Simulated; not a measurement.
Species: neutral lithium. Configuration: [He] 2s1 (the NIST ground configuration). All-electron calculation, Dirac Kohn-Sham, relativistic LDA (MacDonald-Vosko exchange, VWN5 correlation), spin-unpolarised, spherical densities, finite nucleus; Fermi nuclear charge, rms radius 2.444 fm. Program: a radial shooting solver on a logarithmic mesh with Libxc functionals.

Radial electron density D(r) = 4 pi r^2 rho(r):

```
   r/bohr * D(r) (the largest magnitude, 2.77, reaches the edge; | marks zero)
  0.02599 | *
  0.02907 | *
  0.03252 |  *
  0.03637 |   *
  0.04068 |   *
   0.0455 |    *
  0.05089 |     *
  0.05692 |       *
  0.06316 |        *
  0.07065 |          *
  0.07902 |            *
  0.08839 |               *
  0.09886 |                 *
   0.1106 |                    *
   0.1237 |                        *
   0.1383 |                            *
   0.1535 |                               *
   0.1717 |                                   *
    0.192 |                                       *
   0.2148 |                                           *
   0.2403 |                                               *
   0.2687 |                                                  *
   0.3006 |                                                    *
   0.3362 |                                                      *
   0.3731 |                                                      *
   0.4173 |                                                     *
   0.4667 |                                                   *
    0.522 |                                               *
   0.5839 |                                           *
   0.6531 |                                     *
   0.7305 |                               *
   0.8171 |                         *
   0.9066 |                   *
    1.014 |              *
    1.134 |          *
    1.269 |       *
    1.419 |    *
    1.587 |   *
    1.775 |   *
    1.986 |   *
    2.203 |   *
    2.464 |    *
    2.756 |    *
    3.083 |    *
    3.449 |    *
    3.857 |    *
    4.314 |   *
    4.826 |  *
    5.355 | *
    5.989 | *
    6.699 |*
    7.493 |*
    8.381 *
    9.374 *
    10.49 *
    11.73 *
    13.01 *
```

D(r) has 2 maxima, at r = 0.364, 3.11 bohr, and minima at 1.83 bohr, inside which lie 2.06 electrons.

Time and hardware: the run behind this took 0.03 s (wall time) on one thread (processor not recorded).
